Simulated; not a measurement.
`CC#C[SiH3]` + `O[Si](F)(Cl)Cl` → `CO[Si](F)(Cl)Cl` + `C#C[SiH3]`  (substitution at a C–C bond)

Program: an electronic-structure code. Geometries: PBE0-D4/def2-TZVP. ΔE: electronic, gas phase. CCSD(T)/CBS is the MP2 limit (def2-TZVPP, def2-QZVPP) plus CCSD(T) − MP2 in def2-TZVPP, frozen cores. DFT in def2-TZVPP. One conformer a species, not always the lowest.

`CC#C[SiH3]`:

```xyz
10

C     2.109    0.731    0.077
C     0.743    0.256    0.027
C    -0.398   -0.141   -0.014
Si   -2.112   -0.732   -0.077
H     2.187    1.734   -0.351
H     2.772    0.069   -0.486
H     2.468    0.774    1.109
H    -2.336   -1.751    0.980
H    -2.389   -1.342   -1.403
H    -3.046    0.402    0.138
```

`O[Si](F)(Cl)Cl`:

Cartesian coordinates in Å:
```
O -0.242 -1.299 0.103
Si 0.202 0.241 -0.064
F 0.207 0.671 -1.583
Cl -1.072 1.495 0.890
Cl 2.074 0.420 0.650
H -1.169 -1.528 0.005
```

`CO[Si](F)(Cl)Cl`:

Cartesian coordinates in Å:
```
C -0.651 -1.270 -0.125
O -0.722 0.113 0.177
Si 0.498 1.153 0.198
F 1.522 0.804 1.351
Cl -0.251 2.989 0.541
Cl 1.546 1.106 -1.537
H -1.670 -1.655 -0.144
H -0.081 -1.805 0.639
H -0.189 -1.434 -1.102
```

`C#C[SiH3]`:

```xyz
7

C    -0.551    1.708    0.791
C    -0.213    0.658    0.304
Si    0.300   -0.930   -0.431
H    -0.851    2.636    1.221
H    -0.598   -2.007    0.052
H     0.216   -0.836   -1.909
H     1.697   -1.228   -0.029
```

```tsv
level	ΔE (eV)
PBE-D4	0.88
ωB97X-V	0.79
PBE-QIDH	0.90
r2SCAN	0.89
```

(1) What does CCSD(T)/CBS give? (Best estimate.)

Largest T1 diagnostic among the species: 0.013.

Results:

(1) Computed: +0.81 eV. The listed levels differ from it by 0.07, -0.02, 0.09, 0.08 eV.

Leaving LDA and LC-ωPBE aside and taking each functional with its dispersion term where it has one, the values, not all of them listed here, spread over 0.13 eV, from BLYP-D4 to PBE-QIDH. LDA lies +0.05 eV from PBE without D4. The D4 term adds −0.04 eV with B3LYP and −0.02 eV with PBE0; it sums over pairs of atoms, weighted by their polarisabilities, and B3LYP, whose exchange is more repulsive, gets the larger term.

B3LYP here is the variant with VWN-RPA as its local correlation; programs differ in this.

CCSD(T)/CBS has its own doubt, a few kJ/mol and more with outer-core shells, so smaller differences from it don't rank the levels.

Wall-clock times of runs on species here (6 to 10 atoms): BLYP-D4/def2-TZVPP single point (4 runs), 0.7 to 2.6 s each on 2 to 4 threads; PBE0-D4/def2-TZVPP single point (4 runs), 0.85 to 4 s each on 2 to 4 threads; LC-wPBE/def2-TZVPP single point, 3 s on 2 threads; MP2/def2-QZVPP single point (4 runs), 4.9 to 25 s each on 2 to 4 threads; PBE0-D4/def2-TZVP relaxation (4 runs), 4.9 to 54 s each on 2 to 4 threads; PBE0-D4/def2-TZVP vibrational analysis (4 runs), 29 s to 2.7 min each on 2 to 4 threads. The processor was Arm Neoverse V1 (where recorded). Some hosts were shared, and the program was a development build.
